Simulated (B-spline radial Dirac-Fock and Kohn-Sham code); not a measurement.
# Scattering functions of Pu²⁹⁺

System: plutonium as Pu²⁹⁺, [Kr] 4d10 4f14 5s2 5p3.

These are calculated numbers from a radial finite-basis atomic code; the model is configuration-average Dirac-Fock orbitals. f₀ is the Fourier transform of the spherical electron density, S the Waller-Hartree incoherent function, and s = sin θ/λ. The electron scattering factor follows from the Mott-Bethe formula f_e = 0.023934 Å⁻¹·(Z − f₀)/s².

```
s (Å⁻¹)      f₀       S  f_e (Å)
      0  65.000   0.000        –
   0.05  64.877   0.107  278.810
    0.1  64.511   0.421   70.578
   0.15  63.910   0.931   32.008
    0.2  63.086   1.615   18.497
   0.25  62.056   2.448   12.233
    0.3  60.840   3.399    8.818
   0.35  59.461   4.441    6.748
    0.4  57.943   5.546    5.394
   0.45  56.312   6.690    4.454
    0.5  54.593   7.853    3.773
    0.6  50.991  10.180    2.859
    0.7  47.312  12.448    2.280
    0.8  43.699  14.624    1.881
    0.9  40.252  16.696    1.588
      1  37.035  18.661    1.363
    1.1  34.078  20.521    1.185
    1.2  31.391  22.281    1.041
    1.4  26.803  25.526    0.821
    1.6  23.164  28.468    0.662
    1.8  20.333  31.177    0.544
      2  18.167  33.711    0.454
    2.5  14.713  39.376    0.304
      3  12.576  43.930    0.217
    3.5  10.762  47.351    0.163
      4   9.099  49.928    0.127
      5   6.611  53.625    0.084
      6   5.297  56.210    0.059
```

f₀ starts at the number of electrons, 65, and has fallen to half at s ≈ 1.16 Å⁻¹. The sum of ⟨r²⟩ over the electrons is 6.678 bohr². For an ion f_e diverges as s goes to zero, because of the net charge.
